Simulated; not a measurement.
The numbers below are computed, except where a source is named.
Task: These are the eigenvalues of the occupied orbitals of an atom or ion with whole-number occupations (hartree). Level of theory: Dirac Kohn-Sham, RPBE, spin-unpolarised, spherical densities, finite nucleus; Fermi nuclear charge, rms radius of each element as measured or else 0.836 A^(1/3) + 0.57 fm (a radial shooting solver on a logarithmic mesh with Libxc functionals).

1s1/2: -4965.447
2s1/2: -950.5345
2p1/2: -919.8526
2p3/2: -726.3490
3s1/2: -244.8546
3p1/2: -230.5573
3p3/2: -185.2362
3d3/2: -162.6292
3d5/2: -153.7868
4s1/2: -64.75743
4p1/2: -58.12765
4p3/2: -45.94017
4d3/2: -35.42718
4d5/2: -33.23930
4f5/2: -19.38999
4f7/2: -18.79041
5s1/2: -14.89427
5p1/2: -12.18897
5p3/2: -9.09768
5d3/2: -5.12834
5d5/2: -4.66908
6s1/2: -2.28618
6p1/2: -1.49246
6p3/2: -1.01935
5f5/2: -0.41205
5f7/2: -0.35290
7s1/2: -0.33733

Which element is it, and in what charge state? The configuration may be excited. Open shells, if any, fill j = l - 1/2 first.

Result: Z = 98, californium, charge +1: Cf+ in [Rn] 5f10 7s1. The list shows which subshells hold electrons but not how many an open one holds; the 1s level, -4965.4 hartree, gives Z - s = 99.7 by -(Z - s)^2/2, which with screening and relativity narrows Z to a few neighbours, and the depths of the outer levels then fix element, charge and occupations together.

Cost: the run behind this took 0.19 s of wall time on one thread (processor not recorded).
